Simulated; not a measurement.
Consider the ligand exchange at a Ga–O bond: `FC(F)(F)C[O][GaH2]` + `[OH][SbH2]` → `[GaH2][O][SbH2]` + `OCC(F)(F)F`.

Computed with an electronic-structure code on PBE0-D4/def2-TZVP structures; ΔE is electronic, products minus reactants. CCSD(T)/CBS is the MP2 limit (def2-TZVPP, def2-QZVPP) plus CCSD(T) − MP2 in def2-TZVPP, frozen cores. Functionals use def2-TZVPP. Elements past krypton have def2 core potentials. For Ga, Sb outer-core shells are correlated without core-valence functions, which leaves a few kJ/mol of doubt a bond. Scalar relativity is left out up to krypton. One conformer a species, not always the lowest.

`FC(F)(F)C[O][GaH2]`:

```xyz
11

F     1.971    1.194    0.044
C     1.009    0.644    0.783
F     1.073    1.181    2.006
F     1.304   -0.666    0.902
C    -0.370    0.836    0.183
O    -0.461    0.224   -1.055
Ga   -0.857   -1.524   -1.236
H    -1.085    0.452    0.924
H    -0.530    1.916    0.085
H    -0.602   -2.055   -2.672
H    -1.453   -2.203    0.036
```

`[OH][SbH2]`:

Z-matrix (Å, degrees):
```
Sb
O 1 1.974
H 1 1.713 2 94.3
H 1 1.713 2 94.3 3 90.9
H 2 0.960 1 109.6 3 134.5
```

`[GaH2][O][SbH2]`:

Z-matrix (Å, degrees):
```
Ga
O 1 1.785
H 1 1.559 2 114.3
H 1 1.565 2 116.7 3 179.4
Sb 2 1.955 1 130.9 3 177.5
H 5 1.725 2 97.2 1 18.9
H 5 1.723 2 96.6 1 -71.5
```

`OCC(F)(F)F`:

```xyz
9

O    -1.270    0.581   -0.813
C    -0.219    0.670    0.099
C     0.665   -0.560    0.077
F     1.248   -0.750   -1.106
F    -0.051   -1.664    0.351
F     1.628   -0.462    1.000
H    -1.840   -0.151   -0.559
H     0.395    1.527   -0.183
H    -0.555    0.808    1.134
```

```csv
level,ΔE (kJ/mol)
revPBE-D4,-1.0
ωB97M-V,-3.7
```

Q: What does CCSD(T)/CBS give? (Best estimate.)

A: The calculation gave: -5.7 kJ/mol. The listed levels differ from it by 4.7, 2.0 kJ/mol.

Largest T1 diagnostic among the species: 0.016.

Leaving LDA and LC-ωPBE aside and taking each functional with its dispersion term where it has one, the values, not all of them listed here, spread over 6.2 kJ/mol, from PBE-QIDH to revPBE-D4. At CCSD(T), def2-SVP lies −3.5 kJ/mol from the extrapolated value and def2-TZVPP −0.2 kJ/mol.

CCSD(T)/CBS has its own doubt, a few kJ/mol and more with outer-core shells, so smaller differences from it don't rank the levels.

Wall times of runs on species here (5 to 11 atoms): revPBE-D4/def2-TZVPP single point (4 runs), 0.6 to 2.8 s each on 2 to 4 threads; PBE0-D4/def2-TZVPP single point (4 runs), 0.8 to 4.5 s each on 2 to 4 threads; CCSD(T)/def2-SVP single point (4 runs), 0.9 to 27 s each on 2 to 4 threads; wB97M-V/def2-TZVPP single point (4 runs), 2.7 to 16 s each on 2 to 4 threads; CCSD(T)/def2-TZVPP single point (4 runs), 11 to 77 s each on 2 to 4 threads, plus one NVIDIA H100 GPU for one of the runs; PBE0-D4/def2-TZVP vibrational analysis (4 runs), 27 s to 4.6 min each on 2 to 4 threads. They ran on various AMD EPYC, Arm Neoverse and Intel Xeon processors. The hosts and some GPUs were shared with other jobs. The program was a development build.
